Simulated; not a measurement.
The californium ion Cf26+, configuration [Xe] 4f14 5d4 (the NIST ground configuration).

All-electron calculation, scalar-relativistic Kohn-Sham, SCAN, spin-polarised, spherical densities, finite nucleus; open shells are filled with parallel spins first (spin-orbit coupling, left out, can overturn this in heavy ions); meta-GGA in the generalised Kohn-Sham scheme; Fermi nuclear charge, rms radius 5.84 fm (estimated from 0.836 A^(1/3) + 0.57 fm). Program: a radial shooting solver on a logarithmic mesh with Libxc functionals.

Energy parts (eV):
total: -888600.32
kinetic: 1075699.71
electron-nucleus: -2227196.94
Hartree: 276610.28
exchange-correlation: -13713.36

Orbitals (lengths in bohr, moments of r in powers of bohr; r(90%) holds 90 % of the orbital's charge):
| orbital | occ. | eigenvalue (eV) | <r^2> | <1/r> | r(90%) | <r^4> |
|---|---|---|---|---|---|---|
| 1s up | 1 | -136314.5 | 0.0002179 | 138.0 | 0.0231 | 1.390e-07 |
| 1s down | 1 | -136314.4 | 0.0002179 | 138.0 | 0.0231 | 1.390e-07 |
| 2s up | 1 | -26720.71 | 0.003224 | 32.61 | 0.0815 | 0.00001838 |
| 2s down | 1 | -26719.73 | 0.003224 | 32.61 | 0.0815 | 0.00001838 |
| 2p up | 3 | -21801.79 | 0.002990 | 26.21 | 0.0809 | 0.00001794 |
| 2p down | 3 | -21800.76 | 0.002990 | 26.21 | 0.0809 | 0.00001794 |
| 3s up | 1 | -7401.205 | 0.02064 | 11.96 | 0.197 | 0.0006441 |
| 3s down | 1 | -7400.734 | 0.02064 | 11.96 | 0.197 | 0.0006438 |
| 3p up | 3 | -6050.452 | 0.02273 | 10.18 | 0.209 | 0.0008091 |
| 3p down | 3 | -6049.847 | 0.02273 | 10.18 | 0.209 | 0.0008087 |
| 3d up | 5 | -4988.368 | 0.01906 | 9.360 | 0.197 | 0.0006313 |
| 3d down | 5 | -4987.352 | 0.01906 | 9.360 | 0.197 | 0.0006312 |
| 4s up | 1 | -2446.233 | 0.09331 | 5.252 | 0.411 | 0.01239 |
| 4s down | 1 | -2444.575 | 0.09332 | 5.249 | 0.411 | 0.01238 |
| 4p up | 3 | -2002.233 | 0.1103 | 4.555 | 0.449 | 0.01763 |
| 4p down | 3 | -2000.744 | 0.1102 | 4.554 | 0.449 | 0.01756 |
| 4d up | 5 | -1594.169 | 0.1188 | 4.118 | 0.474 | 0.02143 |
| 4d down | 5 | -1592.324 | 0.1186 | 4.120 | 0.473 | 0.02130 |
| 4f up | 7 | -1179.764 | 0.1116 | 3.790 | 0.475 | 0.02126 |
| 4f down | 7 | -1177.801 | 0.1112 | 3.793 | 0.474 | 0.02102 |
| 5s up | 1 | -1033.445 | 0.3593 | 2.508 | 0.793 | 0.1757 |
| 5s down | 1 | -1024.993 | 0.3576 | 2.518 | 0.792 | 0.1743 |
| 5p up | 3 | -880.7245 | 0.4346 | 2.211 | 0.874 | 0.2580 |
| 5p down | 3 | -871.5799 | 0.4330 | 2.217 | 0.873 | 0.2565 |
| 5d up | 4 | -725.5213 | 0.5167 | 1.977 | 0.960 | 0.3709 |

The highest occupied level is 5d up at -725.52 eV. The electron density at the nucleus is 1.149e+07 e/bohr^3 (large components only).

Empty levels of this run are not shown, since the potential may be unsettled where no density lies.

Timing: the calculation behind this took 0.28 s of wall time on one thread (processor not recorded).
